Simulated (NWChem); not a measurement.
```json
[
 {"": "A", "SMILES": "[Cl][Zn][CH3]", "formula": "CH3ClZn", "geometry optimised at": "PBE0/def2-SVP"},
 {"": "B", "SMILES": "C[Te][GeH3]", "formula": "CH6GeTe", "geometry optimised at": "PBE-D3(BJ)/def2-SVP"},
 {"": "C", "SMILES": "[CH]([GaH][OH])=C", "formula": "C2H5GaO", "geometry optimised at": "PBE0/def2-SVP"},
 {"": "D", "SMILES": "[Cl][Mg][I]", "formula": "MgICl", "geometry optimised at": "PBE0/def2-SVP"}
]
```

Problem. Rank by dipole moment, lowest first, as NWChem gives it at PBE/def2-SVP; def2 core potentials past Kr. Flexible species stand in one conformer each, which need not be the lowest.

Solution. D (0.52 D), B (1.01 D), C (2.12 D), A (2.39 D)
